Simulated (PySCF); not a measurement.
C₂H₅ClO₂Si.
Numbering: `[OH:1][Si@@H:2]1[O:3][CH2:4][C@@H:5]1[Cl:6]` (hydrogens: H7 on O1; H8 on Si2; H9, H10 on C4; H11 on C5)

Computed by this run: PySCF, PBE0-D3(BJ)/def2-SVP geometry optimisation, gas phase; density fitting, grid level 1; the optimiser is geomeTRIC in internal coordinates, started from a GFN2-xTB structure with every atom displaced at random (about 0.01 Å).

Step 0: E = -26625.9825 eV
```
atom  x, y, z in Å  |  force x, y, z in eV/Å
O1      2.3631   -0.2654    0.1258    0.569   0.242  -0.430
Si2     0.8254   -0.5397    0.5811   -0.448   0.879  -0.305
O3     -0.1736   -1.2959   -0.5171    0.829  -1.448  -0.456
C4     -1.1527   -0.3024   -0.5630   -1.704  -0.829   0.843
C5     -0.5673    0.7633    0.3188    0.233   0.846   0.717
Cl6    -0.1208    2.2398   -0.5785    0.223   0.181  -0.057
H7      2.5633    0.1682   -0.7163   -0.173  -0.110   0.269
H8      0.9584   -1.1461    1.8794    0.029  -0.448   0.749
H9     -1.3505    0.0029   -1.5742   -0.160   0.417  -0.911
H10    -2.1088   -0.7225   -0.1362    0.430   0.421  -0.290
H11    -1.2044    1.0896    1.1606    0.171  -0.151  -0.129
```

Step 1: E = -26626.1266 eV
```
atom  x, y, z in Å  |  force x, y, z in eV/Å
O1      2.3378   -0.2001    0.1029    0.031   0.052  -0.134
Si2     0.8143   -0.5591    0.5979   -0.131   0.043  -0.084
O3     -0.1747   -1.3764   -0.4989   -0.137   0.125   0.020
C4     -1.1704   -0.3375   -0.5566    0.148  -0.012  -0.137
C5     -0.5330    0.7570    0.3198    0.008  -0.040  -0.031
Cl6     0.0378    2.1873   -0.5957    0.033  -0.045  -0.002
H7      2.4010    0.3241   -0.7073   -0.008  -0.043   0.146
H8      0.9512   -1.2209    1.9122    0.066  -0.017   0.031
H9     -1.3431   -0.0101   -1.5979    0.046  -0.037   0.093
H10    -2.1281   -0.6872   -0.1385   -0.026  -0.070   0.029
H11    -1.1608    1.1148    1.1424   -0.030   0.044   0.068
```

Question: Estimate the geometry and energy of step 2. (The exact step hangs on the optimiser's Hessian estimate; all steps are aligned on step 1, rigid shifts and turns removed.)

Answer: E = -26626.1302 eV, largest force 0.062 eV/Å
```
atom  x, y, z in Å  |  force x, y, z in eV/Å
O1      2.3317   -0.1987    0.0995    0.006  -0.021  -0.017
Si2     0.8090   -0.5605    0.5961   -0.025  -0.016  -0.002
O3     -0.1836   -1.3770   -0.4966   -0.022   0.040   0.024
C4     -1.1721   -0.3371   -0.5569    0.023  -0.045  -0.036
C5     -0.5335    0.7566    0.3202   -0.052  -0.010   0.029
Cl6     0.0531    2.1761   -0.6002    0.027  -0.008  -0.011
H7      2.3933    0.3399   -0.6979    0.002   0.036   0.016
H8      0.9616   -1.2254    1.9096    0.031  -0.004  -0.005
H9     -1.3375   -0.0128   -1.5972    0.000   0.014   0.011
H10    -2.1311   -0.6916   -0.1411    0.003   0.003   0.003
H11    -1.1586    1.1225    1.1448    0.007   0.011  -0.012
```

The energy changes by -0.0037 eV. The first-order estimate −F·Δx gives -0.0057 eV and the mean of the old and new forces, exact on a quadratic surface, -0.0039 eV. The step makes an angle of 68° with the force vector and moves no atom by more than 0.020 Å.

What follows is the cost of the whole optimisation. Hardware: an Arm Neoverse V1 with one thread, shared host with 32 logical CPUs at a one-minute load of 17. Cost: 40 s, 0.52 GiB resident at most.
